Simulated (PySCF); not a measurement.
The numbers below are computed, except where a source is named.
# CH7Ge2O

CH7Ge2O is a small molecule (built as: Ge site whose three back bonds go to CH3, GeH3, OH), neutral, doublet. The structure, one conformer, was relaxed in the gas phase by PBE0-D3(BJ)/def2-SVP. No frequency run checks that it is a minimum.

SMILES: [CH3][Ge]([OH])[GeH3]

```csv
atom,x (Å),y (Å),z (Å)
Ge1,-0.379,0.640,0.540
C2,-1.747,0.077,-0.745
Ge3,1.898,0.093,-0.240
O4,-0.783,-0.364,1.975
H5,-2.746,0.307,-0.348
H6,-1.668,-1.010,-0.899
H7,-1.610,0.592,-1.706
H8,1.874,-0.285,-1.737
H9,2.480,-1.091,0.561
H10,2.844,1.297,-0.070
H11,-0.131,-0.284,2.680
```

EPR values by unrestricted B3LYP, IGLO-III on C O, def2-TZVP-core on Ge, pcH-1 on H (-core: s and p functions uncontracted, three tight s functions added).

(1) Predict g and the largest hyperfine couplings. Where does the spin sit?

(2) How do the isotropic couplings move with BHandHLYP?

Answers

(1) g = 1.9973, 2.0043, 2.0181. The spin sits on Ge1 (72 %, bonded to 1 C + 1 Ge + 1 O) by Mulliken populations.
```csv
atom,isotope,isotropic (MHz),"dipolar, principal values (MHz)"
Ge1,73Ge,-211.8,"-54.9, 26.9, 28.0"
Ge3,73Ge,-63.5,"-12.6, 5.8, 6.8"
O4,17O,-13.1,"-37.7, 18.1, 19.6"
H6,1H,46.5,"-4.4, 0.9, 3.5"
C2,13C,37.0,"-6.2, -5.6, 11.8"
H8,1H,43.3,"-2.4, -0.2, 2.6"
```

(2) Ge1 -211.8 to -228.9 MHz, Ge3 -63.5 to -62.3 MHz, O4 -13.1 to -18.3 MHz, H6 46.5 to 46.0 MHz.

Hyperfine couplings lack scalar relativity, which matters from Cu on.

The 2 runs behind this took 9.2 min in all, one thread each of Arm Neoverse V2 on a shared host, launched as `OMP_NUM_THREADS=1 python cluster_run.py task.json out`.
